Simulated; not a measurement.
Reactions of `C=[C]([AlH2])[GeH3]`.

Program: an electronic-structure code. Geometries: PBE0-D4/def2-TZVP. ΔE: electronic, gas phase. CCSD(T)/CBS is the MP2 limit (def2-TZVPP, def2-QZVPP) plus CCSD(T) − MP2 in def2-TZVPP, frozen cores. Functionals use def2-TZVPP. For Ge outer-core shells are correlated without core-valence functions, which leaves a few kJ/mol of doubt a bond. Scalar relativity is left out up to krypton. One conformer a species, not always the lowest.

| reaction | B2PLYP (kcal/mol) | PBE-D4 (kcal/mol) | PBE0-D4 (kcal/mol) | r2SCAN-D4 (kcal/mol) |
| --- | --- | --- | --- | --- |
| `C=[C]([AlH2])[GeH3]` + `NC[SiH2]N` → `NC[SiH2][NH][AlH2]` + `C=[CH][GeH3]` | -22.6 | -20.6 | -20.8 | -22.1 |
| `C=[C]([AlH2])[GeH3]` + `CC#CO` → `CC#C[O][GeH3]` + `C=[CH][AlH2]` | -12.3 | -9.4 | -9.4 | -11.1 |
| `C=[C]([AlH2])[GeH3]` + `B1O[SiH2]1` → `[GeH3][SiH]1BO1` + `C=[CH][AlH2]` | -6.8 | -9.1 | -8.5 | -8.1 |
| `C=[C]([AlH2])[GeH3]` + `O[SiH](F)S` → `O[SiH](F)[S][GeH3]` + `C=[CH][AlH2]` | -13.8 | -13.9 | -14.4 | -14.4 |

Task: Give the CCSD(T)/CBS values in the same order. (An estimate is asked.)

Result: the program gave: -22.1, -9.8, -6.1, -13.2 kcal/mol.

Largest T1 diagnostic: 0.017, for `B1O[SiH2]1`.

Wall-clock times of runs on species here (6 to 14 atoms): PBE-D4/def2-TZVPP single point (11 runs), 0.8 to 3.8 s each; PBE0-D4/def2-TZVP vibrational analysis (7 runs), 34 s to 2.3 min each. They ran on 2 to 4 threads of various AMD EPYC, Arm Neoverse and Intel Xeon processors (where recorded). Some hosts were shared with other jobs. The program was a development build.
